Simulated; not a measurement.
`C[Si]1(F)CCO1`, relaxed with RKS PBE-D4/def2-SVP from a rough embedded geometry. The force threshold is 0.03 eV/Å; the program also tests the step.

The species carries charge 0 and has multiplicity 1.

Start:

```xyz
13

C    -0.172    0.599   -1.985
Si    0.545    0.282   -0.345
F     1.785    1.181   -0.047
C    -0.576    0.250    1.110
C     0.203   -1.025    1.483
O     0.832   -1.280    0.179
H    -0.508    1.582   -2.103
H    -1.027   -0.099   -2.107
H     0.560    0.309   -2.802
H    -0.584    1.027    1.775
H    -1.655   -0.033    0.794
H    -0.353   -1.891    1.796
H     0.949   -0.903    2.252
```

Q: By how much does the energy fall, and how many steps does the optimiser take? (An estimate is asked.)

A: the program gave: 0.65 eV, in 8 steps, 2 of them rejected.

Q: Which bonds change most? (Best estimate.)

A: Computed: C4–H10 from 1.023 to 1.107 Å; Si2–F3 from 1.560 to 1.643 Å; C1–H7 from 1.046 to 1.109 Å; C4–H11 from 1.160 to 1.108 Å.

Q: Give the relaxed structure. (An estimate is asked.)

A: Computed: 
```xyz
13

C    -0.161    0.475   -2.043
Si    0.495    0.397   -0.302
F     1.691    1.519   -0.195
C    -0.579    0.266    1.243
C     0.174   -1.083    1.417
O     1.013   -1.132    0.223
H    -0.471    1.507   -2.308
H    -1.028   -0.202   -2.169
H     0.629    0.163   -2.756
H    -0.398    1.010    2.042
H    -1.670    0.161    1.083
H    -0.501   -1.967    1.434
H     0.808   -1.115    2.330
```
